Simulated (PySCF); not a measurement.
NICS in rings of unrelated molecules.

NICS is the negative of the GIAO shielding at a point without a nucleus: at the ring centre (0) and 1 Å above and below it (1); zz is the component along the ring normal. Level: GIAO PBE0/pcSseg-1 (PySCF, non-relativistic, gas phase) on the GFN2-xTB geometries, one conformer each. Atom numbers follow the mapped SMILES.

Question: Order these rings by mean NICS(1)zz, lowest (most negative) first (ppm).
A. ring C3–O4–C5–C7 in `[F:1][CH2:2][C@@H:3]1[O:4][C@@H:5]([F:6])[C@H:7]1[CH:8]([Cl:9])[Cl:10]`
B. ring Si3–O4–Si5–N6–Si8 in `[CH:1]#[C:2][Si@@H:3]1[O:4][SiH2:5][N:6]([CH3:7])[Si@H:8]1[SiH3:9]`
C. ring C4–C5–C6–C7–C8–N9 in `[Cl:1][SiH2:2][SiH2:3][c:4]1[cH:5][cH:6][cH:7][cH:8][n:9]1`
D. ring Si3–Si4–Si7–Si8 in `[CH3:1][CH2:2][Si@@H:3]1[Si@H:4]([C:5]#[N:6])[SiH2:7][Si@@H:8]1[OH:9]`
E. ring C2–C3–C4 in `[CH3:1][c+:2]1[cH:3][c:4]1-[c:5]1[cH:6][cH:7][cH:8][o:9]1` (charge +1)

Answer: C (-28.0), E (-19.8), B (-0.6), A (3.3), D (5.4).

| SMILES | ring | NICS(0) | NICS(1) | NICS(1)zz | HOMA | rms pucker (Å) | ring atoms with four or more neighbours |
| --- | --- | --- | --- | --- | --- | --- | --- |
| Cl[SiH2][SiH2]c1ccccn1 | 6-membered ring with N; formal bonds all aromatic | -6.9 | -11.1 | -28.0 | 1.00 | 0.00 | 0 |
| C[c+]1cc1-c1ccco1 | 3-membered carbocycle; bonds drawn aromatic by RDKit's count | -25.6 | -11.9 | -19.8 | 0.85 | 0.00 | 0 |
| C#C[Si@@H]1O[SiH2]N(C)[Si@H]1[SiH3] | 5-membered ring with N, O and 3 Si; formal bonds all single | -6.0 | -2.5 | -0.6 | – | 0.02 | 3 |
| FC[C@@H]1O[C@@H](F)[C@H]1C(Cl)Cl | 4-membered ring with O; formal bonds all single | -2.4 | -0.3 | 3.3 | – | 0.03 | 3 |
| CC[Si@@H]1[Si@H](C#N)[SiH2][Si@@H]1O | 4-membered ring with 4 Si; formal bonds all single | 3.7 | -0.1 | 5.4 | – | 0.02 | 4 |

NICS(0) gives another order. The isotropic NICS(1) gives another order. HOMA uses Krygowski's 1993 parameters; it is left out where a ring has a four-coordinate atom, a triple bond, no multiple bond or a kind of bond without parameters. NICS(1) and NICS(1)zz are means over the two faces.

Timing: 5 timed runs behind this (PBE0/pcSseg-1 NMR shielding; inputs of 16 to 20 atoms) took 26 s to 1.7 min of wall time each (median 78 s), on one thread of various Arm Neoverse processors. The hosts were shared, so the times are rough.
